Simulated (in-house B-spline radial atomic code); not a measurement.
RPA and G0W0 for neutral radon, [Xe] 4f14 5d10 6s2 6p6, as one setting changes: the highest l of the empty states. Start: PBE. A dash marks a level of low quasi-particle weight. Computed with an all-electron radial atomic-structure program (B-spline basis): all electrons, scalar-relativistic (spin-free one-electron X2C), finite nucleus, each spin shell either full or empty, empty states to the listed l with an (l + 1/2)⁻⁴ tail; G0W0 by contour deformation at full frequency.

Without the two-electron picture change, the correlation of inner shells comes somewhat too large for so heavy an element.

Spin-orbit coupling, left out, splits p levels strongly here.

```json
{"highest l of the empty states": "5", "RPA summed (Eh)": "-6.6161", "RPA extrapolated (Eh)": "-7.7717", "G0W0 level (eV)": "6p -11.751"}
{"highest l of the empty states": "6", "RPA summed (Eh)": "-7.0403", "RPA extrapolated (Eh)": "-7.7688", "G0W0 level (eV)": "6p -11.747"}
{"highest l of the empty states": "7", "RPA summed (Eh)": "?", "RPA extrapolated (Eh)": "?", "G0W0 level (eV)": "?"}
{"highest l of the empty states": "8", "RPA summed (Eh)": "-7.4018", "RPA extrapolated (Eh)": "-7.713", "G0W0 level (eV)": "6p -11.733"}
{"highest l of the empty states": "9", "RPA summed (Eh)": "-7.4795", "RPA extrapolated (Eh)": "-7.6894", "G0W0 level (eV)": "6p -11.730"}
{"highest l of the empty states": "10", "RPA summed (Eh)": "?", "RPA extrapolated (Eh)": "?", "G0W0 level (eV)": "?"}
{"highest l of the empty states": "11", "RPA summed (Eh)": "-7.5585", "RPA extrapolated (Eh)": "-7.6624", "G0W0 level (eV)": "6p -11.727"}
```

(1) What belongs in the row for 7?

(2) What belongs in the row for 10?

Results:

(1) RPA summed (Eh): -7.2706; RPA extrapolated (Eh): -7.7415; G0W0 level (eV): 6p -11.738.

(2) RPA summed (Eh): -7.5276; RPA extrapolated (Eh): -7.6735; G0W0 level (eV): 6p -11.728.

Time and hardware: 7 timed runs behind this needed 7.4 to 13 s of wall time each (median 10 s), on one thread (processor not recorded).
